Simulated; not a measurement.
Consider the formal exchange of groups at a Ge–In bond: `[Cl][InH][GeH3]` + `CCBr` → `[GeH3][CH2]CBr` + `[Cl][InH2]`.

Computed with an electronic-structure code on PBE0-D4/def2-TZVP structures; ΔE is electronic, products minus reactants. CCSD(T)/CBS is the MP2 limit (def2-TZVPP, def2-QZVPP) plus CCSD(T) − MP2 in def2-TZVPP, frozen cores. Elements past krypton have def2 core potentials. For Br, Ge, In outer-core shells are correlated without core-valence functions, which leaves a few kJ/mol of doubt a bond. Scalar relativity is left out up to krypton. Each species was taken in one conformer, which may not be the lowest.

| species | HF/def2-QZVPP energy (Eh) |
| --- | --- |
| `[Cl][InH][GeH3]` | -2726.52893 |
| `CCBr` | -2651.15109 |
| `[GeH3][CH2]CBr` | -4727.71374 |
| `[Cl][InH2]` | -649.93682 |

Q: Work out ΔE.

A: ΔE = (-4727.71374) + (-649.93682) − (-2726.52893) − (-2651.15109) = 0.02946 Eh = +77.3 kJ/mol. CCSD(T)/CBS gives +75.3 kJ/mol.

Largest T1 diagnostic among the species: 0.014.

In def2-TZVPP, CCSD(T) changes the Hartree–Fock value by −7.1 kJ/mol (the triples alone add −1.4 kJ/mol) and MP2 changes it by −6.0 kJ/mol. The D4 term adds −3.7 kJ/mol with B3LYP and −2.0 kJ/mol with PBE0; it sums over pairs of atoms, weighted by their polarisabilities, and B3LYP, whose exchange is more repulsive, gets the larger term.

B3LYP here is the variant with VWN-RPA as its local correlation; programs differ in this.

Wall-clock times of runs on species here (4 to 11 atoms): PBE0-D4/def2-TZVPP single point (4 runs), 0.8 to 7 s each; PBE0-D4/def2-TZVP vibrational analysis (3 runs), 5.5 s to 2.5 min each. They ran on 2 to 4 threads of AMD EPYC 7R13 or Arm Neoverse V1 (where recorded). Some hosts were shared with other jobs. The program was a development build.
